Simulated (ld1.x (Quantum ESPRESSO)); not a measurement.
## Pseudopotential generation for Bi: PAW, PBE, scalar-relativistic.

Input for ld1.x (Quantum ESPRESSO) 7.5:

```
&input
   title='Bi', zed=83., rel=1, dft='PBE', iswitch=3,
   config='[Xe] 4f14 5d10 6s1 6p4',
   nld=3, rlderiv=1.95, eminld=-14.0, emaxld=5.0, deld=0.04
 /
 &inputp
   pseudotype=3, lpaw=.true., tm=.true., lloc=-2, rcloc=1.10,
   nlcc=.true.,
   which_augfun='BG', rmatch_augfun=1.05,
   file_pseudopw='Bi.UPF', file_wfcaegen='ae.wfc', file_wfcncgen='nc.wfc', file_beta='beta', file_chi='chi', file_wfcusgen='us.wfc'
 /
6
5S  1  0   2.00   0.00  1.20  1.35  0.0
6S  2  0   1.00   0.00  1.20  1.35  0.0
5P  2  1   6.00   0.00  1.30  1.70  0.0
6P  3  1   4.00   0.00  1.30  1.70  0.0
5D  3  2  10.00   0.00  1.60  1.80  0.0
5D  3  2   0.00   1.60  1.60  1.80  0.0
 &test
   configts(1)='5s2 5p6 5d10 6s1 6p4'
 /
```

Command:

```bash
ld1.x < Bi.in > Bi.out
```

Output (shortened: banner, matrices, multipoles, cross overlaps and the repeated all-electron block are left out):

```
Program LD1 v.7.5
     --------------------------- All-electron run ----------------------------

     Bi
     scalar relativistic calculation

     atomic number is 83.00
     dft =PBE   lsd =0 sic =0 latt =0  beta=0.20 tr2=1.0E-14
     Exchange-correlation= PBE
                           (   1   4   3   4   0   0   0)
     mesh =1283 r(mesh) = 100.09897 a.u. xmin = -7.00 dx = 0.01250
     1 Ry =  13.60569312 eV, c = 137.03599908

     n l     nl                  e(Ry)          e(Ha)          e(eV)
     1 0     1S 1( 2.00)     -6665.6386     -3332.8193    -90690.6332
     2 0     2S 1( 2.00)     -1197.7173      -598.8587    -16295.7740
     2 1     2P 1( 6.00)     -1024.2915      -512.1458    -13936.1959
     3 0     3S 1( 2.00)      -289.2141      -144.6071     -3934.9587
     3 1     3P 1( 6.00)      -239.6820      -119.8410     -3261.0402
     4 0     4S 1( 2.00)       -66.4851       -33.2426      -904.5763
     4 1     4P 1( 6.00)       -50.2608       -25.1304      -683.8324
     3 2     3D 1(10.00)      -190.0134       -95.0067     -2585.2636
     5 0     5S 1( 2.00)       -11.7265        -5.8632      -159.5472
     5 1     5P 1( 6.00)        -7.1736        -3.5868       -97.6017
     4 2     4D 1(10.00)       -31.7388       -15.8694      -431.8280
     4 3     4F 1(14.00)       -11.3453        -5.6726      -154.3601
     5 2     5D 1(10.00)        -2.1095        -1.0548       -28.7013
     6 0     6S 1( 1.00)        -1.1393        -0.5696       -15.5004
     6 1     6P 1( 4.00)        -0.3853        -0.1927        -5.2426

     final scf error:  7.8E-15 reached in  26 iterations

     Etot =  -43060.810449 Ry,  -21530.405225 Ha, -585872.172598 eV

     Ekin =   48863.517653 Ry,   24431.758827 Ha,  664822.026098 eV
     Encl = -107649.825795 Ry,  -53824.912898 Ha,-1464650.494512 eV
     Eh   =   16514.443530 Ry,    8257.221765 Ha,  224690.450762 eV
     Exc  =    -788.945837 Ry,    -394.472918 Ha,  -10734.154946 eV

     normalization and overlap integrals

     s(1S/1S) =  1.000000  <r> =   0.0158  <r2> =    0.0003  r(max) =   0.0096
     s(2S/2S) =  1.000000  <r> =   0.0665  <r2> =    0.0052  r(max) =   0.0561
     s(2P/2P) =  1.000000  <r> =   0.0605  <r2> =    0.0045  r(max) =   0.0471
     s(3S/3S) =  1.000000  <r> =   0.1716  <r2> =    0.0337  r(max) =   0.1582
     s(3P/3P) =  1.000000  <r> =   0.1737  <r2> =    0.0350  r(max) =   0.1582
     s(4S/4S) =  1.000000  <r> =   0.3770  <r2> =    0.1603  r(max) =   0.3565
     s(4P/4P) =  1.000000  <r> =   0.4026  <r2> =    0.1841  r(max) =   0.3748
     s(3D/3D) =  1.000000  <r> =   0.1575  <r2> =    0.0290  r(max) =   0.1295
     s(5S/5S) =  1.000000  <r> =   0.8308  <r2> =    0.7728  r(max) =   0.7739
     s(5P/5P) =  1.000000  <r> =   0.9476  <r2> =    1.0117  r(max) =   0.8553
     s(4D/4D) =  1.000000  <r> =   0.4225  <r2> =    0.2059  r(max) =   0.3795
     s(4F/4F) =  1.000000  <r> =   0.4410  <r2> =    0.2321  r(max) =   0.3434
     s(5D/5D) =  1.000000  <r> =   1.2290  <r2> =    1.7473  r(max) =   1.0316
     s(6S/6S) =  1.000000  <r> =   2.1466  <r2> =    5.2115  r(max) =   1.8564
     s(6P/6P) =  1.000000  <r> =   2.9627  <r2> =   10.1359  r(max) =   2.4137

     ------------------------ End of All-electron run ------------------------

     --------------------- Generating PAW atomic setup --------------------

      Generating local potential from pseudized AE potential:
      Matching radius rcloc =   1.1000
      Enforcing V''(0)=0 (lloc=-2)

      Local pseudo, rcloc= 1.112 Estimated cut-off energy=    25.58 Ry

      Computing core charge for nlcc:

       r > 0.66 : true rho core
       r < 0.66 : rho core = a sin(br)/r    a=  74.25  b=   4.09

      Integrated core pseudo-charge :  15.56
      Wfc-us  5S rcutus= 1.358  Estimated cut-off energy=    30.57 Ry
      Wfc-us  6S rcutus= 1.358  Estimated cut-off energy=    61.60 Ry
      Wfc-us  5P rcutus= 1.701  Estimated cut-off energy=    30.71 Ry
      Wfc-us  6P rcutus= 1.701  Estimated cut-off energy=    57.26 Ry
      Wfc-us  5D rcutus= 1.788  Estimated cut-off energy=    37.52 Ry
      Wfc-us  5D rcutus= 1.788  Estimated cut-off energy=    66.27 Ry

     Required augmentation: BG   radius:    1.050000
     Message from routine us2paw:
     WARNING: using Bloechl style augmentation functions is not a good idea, as analytical overlap are not implemented in pwscf: use BESSEL or GAUSS instead.
     Message from routine us2paw:
     WARNING: using Bloechl style augmentation functions is not a good idea, as analytical overlap are not implemented in pwscf: use BESSEL or GAUSS instead.
     Message from routine us2paw:
     WARNING: using Bloechl style augmentation functions is not a good idea, as analytical overlap are not implemented in pwscf: use BESSEL or GAUSS instead.
     Message from routine us2paw:
     WARNING: using Bloechl style augmentation functions is not a good idea, as analytical overlap are not implemented in pwscf: use BESSEL or GAUSS instead.
     [... 1 repeated lines left out ...]
     WARNING: using Bloechl style augmentation functions is not a good idea, as analytical overlap are not implemented in pwscf: use BESSEL or GAUSS instead.
     [... 1 repeated lines left out ...]
     WARNING: using Bloechl style augmentation functions is not a good idea, as analytical overlap are not implemented in pwscf: use BESSEL or GAUSS instead.
     [... 1 repeated lines left out ...]
     WARNING: using Bloechl style augmentation functions is not a good idea, as analytical overlap are not implemented in pwscf: use BESSEL or GAUSS instead.
     [... 1 repeated lines left out ...]
     WARNING: using Bloechl style augmentation functions is not a good idea, as analytical overlap are not implemented in pwscf: use BESSEL or GAUSS instead.
     [... 1 repeated lines left out ...]
     WARNING: using Bloechl style augmentation functions is not a good idea, as analytical overlap are not implemented in pwscf: use BESSEL or GAUSS instead.
     [... 1 repeated lines left out ...]
     WARNING: using Bloechl style augmentation functions is not a good idea, as analytical overlap are not implemented in pwscf: use BESSEL or GAUSS instead.
     [... 1 repeated lines left out ...]
     WARNING: using Bloechl style augmentation functions is not a good idea, as analytical overlap are not implemented in pwscf: use BESSEL or GAUSS instead.
     [... 1 repeated lines left out ...]
     WARNING: using Bloechl style augmentation functions is not a good idea, as analytical overlap are not implemented in pwscf: use BESSEL or GAUSS instead.
     [... 1 repeated lines left out ...]
     WARNING: using Bloechl style augmentation functions is not a good idea, as analytical overlap are not implemented in pwscf: use BESSEL or GAUSS instead.
     [... 1 repeated lines left out ...]
     WARNING: using Bloechl style augmentation functions is not a good idea, as analytical overlap are not implemented in pwscf: use BESSEL or GAUSS instead.
     [... 1 repeated lines left out ...]
     WARNING: using Bloechl style augmentation functions is not a good idea, as analytical overlap are not implemented in pwscf: use BESSEL or GAUSS instead.
     [... 1 repeated lines left out ...]
     WARNING: using Bloechl style augmentation functions is not a good idea, as analytical overlap are not implemented in pwscf: use BESSEL or GAUSS instead.
     [... 1 repeated lines left out ...]
     WARNING: using Bloechl style augmentation functions is not a good idea, as analytical overlap are not implemented in pwscf: use BESSEL or GAUSS instead.
     [... 1 repeated lines left out ...]
     WARNING: using Bloechl style augmentation functions is not a good idea, as analytical overlap are not implemented in pwscf: use BESSEL or GAUSS instead.
     [... 1 repeated lines left out ...]
     WARNING: using Bloechl style augmentation functions is not a good idea, as analytical overlap are not implemented in pwscf: use BESSEL or GAUSS instead.
     [... 1 repeated lines left out ...]
     WARNING: using Bloechl style augmentation functions is not a good idea, as analytical overlap are not implemented in pwscf: use BESSEL or GAUSS instead.
     [... 1 repeated lines left out ...]
     WARNING: using Bloechl style augmentation functions is not a good idea, as analytical overlap are not implemented in pwscf: use BESSEL or GAUSS instead.
     [... 1 repeated lines left out ...]
     WARNING: using Bloechl style augmentation functions is not a good idea, as analytical overlap are not implemented in pwscf: use BESSEL or GAUSS instead.
     [... 1 repeated lines left out ...]
     WARNING: using Bloechl style augmentation functions is not a good idea, as analytical overlap are not implemented in pwscf: use BESSEL or GAUSS instead.
     [... 1 repeated lines left out ...]
     WARNING: using Bloechl style augmentation functions is not a good idea, as analytical overlap are not implemented in pwscf: use BESSEL or GAUSS instead.
     [... 1 repeated lines left out ...]
     WARNING: using Bloechl style augmentation functions is not a good idea, as analytical overlap are not implemented in pwscf: use BESSEL or GAUSS instead.
     Gaussians generated with zeta:    27.437642

     Estimated PAW energy =-1172.812386 Ryd

     ------------------- End of pseudopotential generation -------------------

     Computing logarithmic derivative in   1.93950
     Computing logarithmic derivative in   1.93950
     Computing the partial wave expansion
     R is outside the sphere for l=    0 j= 0.00
     R is outside the sphere for l=    0 j= 0.00
     R is outside the sphere for l=    1 j= 0.00
     R is outside the sphere for l=    1 j= 0.00
     R is outside the sphere for l=    2 j= 0.00
     R is outside the sphere for l=    2 j= 0.00

     ---------------------- Testing the pseudopotential ----------------------

     Bi
     scalar relativistic calculation

     atomic number is 83.00   valence charge is 23.00
     dft = SLA  PW   PBX  PBC   lsd =0 sic =0 latt =0  beta=0.20 tr2=1.0E-14
     mesh =1283 r(mesh) = 100.09897 xmin = -7.00 dx = 0.01250

     n l     nl             e AE (Ry)        e PS (Ry)    De AE-PS (Ry)
     1 0     5S   1( 2.00)      -11.72650      -11.72663        0.00013
     2 1     5P   1( 6.00)       -7.17359       -7.17378        0.00019
     3 2     5D   1(10.00)       -2.10951       -2.10965        0.00014
     2 0     6S   1( 1.00)       -1.13925       -1.13928        0.00003
     3 1     6P   1( 4.00)       -0.38533       -0.38530       -0.00002

     eps = 5.1E-15  iter = 14

     Etot =  -43060.810449 Ry,  -21530.405225 Ha, -585872.172598 eV
     Etotps = -1172.812359 Ry,    -586.406180 Ha,  -15956.925048 eV

     Ekin =     687.088905 Ry,     343.544453 Ha,    9348.320793 eV
     Encl =   -1422.060956 Ry,    -711.030478 Ha,  -19348.124976 eV
     Ehrt =     351.105086 Ry,     175.552543 Ha,    4777.028061 eV
     Ecxc =    -788.945394 Ry,    -394.472697 Ha,  -10734.148925 eV
     (Ecc =     -52.004173 Ry,     -26.002087 Ha,    -707.552824 eV)

     ---------------------- End of pseudopotential test ----------------------
```

The ghost test of this file was not conclusive. Its overlap operator is not positive definite in a basis up to 400 Ry (lowest eigenvalue s -0.23, p -0.01, d -0.47), so the file is unfit for use: the generalised eigenproblem breaks down once the basis is large enough, and its test numbers describe a broken file.

Generation and configuration tests took about 1.9 s on one core of a shared server CPU.
